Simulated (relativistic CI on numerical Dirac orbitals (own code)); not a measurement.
Radial Dirac CI calculation of Fl3+.

Command:

```sh
python run_levels.py task.json out
```

Input:

```
atom Fl  Z=114  charge=3  electrons=111
nucleus A=290  rms_radius_fm=6.1036
hamiltonian dirac-coulomb  breit=on  qed=on  c_scale=1
orbitals kli  potential=per-configuration
slater_scale 1
correlation none
mixing on
grid step=0.0125 r_max=80.9
scf mixing=0.9 start=green max_iterations=150 tolerance=2e-08 node_fill=0.05
configurations
  [Rn] 5f14 6d10 7s
  [Rn] 5f14 6d9 7s2
end
```

Output:

```
SCF 1: [Rn] 5f14 6d10 7s
 iter      energy (Ha)   residual   last orbital (Ha)
    1    -49622.268900   3.76e+00     -3.07076
    2    -49618.190960   4.51e+00     -1.20384
    3    -49712.276381   7.83e-01     -2.20341
    4    -49713.367409   4.43e-01     -1.86694
    5    -49713.823500   9.82e-02     -1.71238
    6    -49713.818049   4.26e-02     -1.63647
    7    -49713.831245   1.22e-02     -1.66766
    8    -49713.829543   2.18e-04     -1.66050
    9    -49713.829533   1.47e-04     -1.66045
   10    -49713.829509   1.26e-06     -1.66036
   11    -49713.829509   4.17e-08     -1.66036
   12    -49713.829509   4.41e-09     -1.66036
SCF 2: [Rn] 5f14 6d9 7s2
 iter      energy (Ha)   residual   last orbital (Ha)
    1    -49623.516515   3.75e+00     -3.07076
    2    -49628.151227   4.32e+00     -1.22544
    3    -49712.416143   7.20e-01     -2.18672
    4    -49713.331465   3.94e-01     -1.86814
    5    -49713.677371   8.93e-02     -1.73038
    6    -49713.667252   4.55e-02     -1.65114
    7    -49713.680453   3.25e-03     -1.68103
    8    -49713.679917   1.14e-04     -1.67876
    9    -49713.679909   6.60e-05     -1.67872
   10    -49713.679898   5.96e-07     -1.67868
   11    -49713.679898   5.58e-08     -1.67868
   12    -49713.679898   9.26e-10     -1.67868
orbital energies (Ha): 5f5/2 -4.8791  5f7/2 -4.6123  6s -7.0696  6p1/2 -5.5590  6p3/2 -3.6424  6d3/2 -1.8871  6d5/2 -1.7216  7s -1.6604
configuration averages (Ha): Dirac-Coulomb, Breit, QED
  6d10 7s                     -49713.829509   85.673065   60.739814
  6d9 7s2                     -49713.679898   85.675130   60.743566
levels: no., configuration, term, J, E (cm-1), weight
   1 6d10 7s                2S   1/2              0.0  1.00
   2 6d9 7s2                2D   5/2          21096.1  1.00
   3 6d9 7s2                2D   3/2          53637.3  1.00
lowest total energy -49567.416631 Ha
end: converged
```

Against the reference input this run has: SCF mixing 0.9. The reference run ends at -49567.416631 Ha with Breit and QED terms. The change (SCF mixing 0.9) leaves the energy and the levels as they were.

With so few configurations and no correlation, terms lie too far apart (by 10 to 50 % or more near neutrality), their order can be wrong, and levels of other configurations are missing.
